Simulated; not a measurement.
Reactions of C5H10O2 (`CCC(C)C(=O)O`).

Gas-phase electronic energies from the program, PBE0-D4/def2-TZVP geometries. CCSD(T)/CBS adds triple-zeta CCSD(T) − MP2 to the extrapolated MP2 energy (def2 sets, frozen cores). This one scheme is used for every species. Functionals use def2-TZVPP. For Ga outer-core shells are correlated without core-valence functions, which leaves a few kJ/mol of doubt a bond. Scalar relativity is left out up to krypton. Each species was taken in one conformer, which may not be the lowest.

```
                                                       reaction  CCSD(T)/CBS(def2) (kJ/mol)
                  `CCC(C)C(=O)O` + CH₃NH₂ → `CCNC` + `CCC(=O)O`                          23
 `CCC(C)C(=O)O` + `CCC(C)O` → `CC[C@H](C)O[C@@H](C)CC` + `O=CO`                          50
                      `CCC(C)C(=O)O` + H₂O → `O=C(O)O` + `CCCC`                          -1
`CCC(C)C(=O)O` + `O[CH2][GaH2]` → `CO[CH2][GaH2]` + `CCCC(=O)O`                           ?
                `CCC(C)C(=O)O` + `CNC` → `CCN(C)C` + `CCC(=O)O`                           ?
    `CCC(C)C(=O)O` + `CCCCC(C)C` → `CCCCC(C)(C)C` + `CCCC(=O)O`                          -3
                          `CCC(C)C(=O)O` + H₂ → `O=CO` + `CCCC`                         -25
```

Problem. Fill in the missing values. (Best estimate.)

Solution. The program gave: `CCC(C)C(=O)O` + `O[CH2][GaH2]` → `CO[CH2][GaH2]` + `CCCC(=O)O`: +41.3 kJ/mol; `CCC(C)C(=O)O` + `CNC` → `CCN(C)C` + `CCC(=O)O`: +14.4 kJ/mol.

Largest T1 diagnostic: 0.016, for `O=CO`.

Wall-clock times of runs on species here (2 to 27 atoms): PBE0-D4/def2-TZVPP single point (18 runs), 0.05 to 9 s each on 2 to 6 threads, plus one NVIDIA H100 GPU for 5 of the runs; PBE0-D4/def2-TZVP vibrational analysis (13 runs), 0.15 s to 3.3 min each on 2 to 4 threads, plus one NVIDIA H100 GPU for one of the runs. They ran on various AMD EPYC, Arm Neoverse and Intel Xeon processors (where recorded). Some hosts and some GPUs were shared with other jobs. The program was a development build.
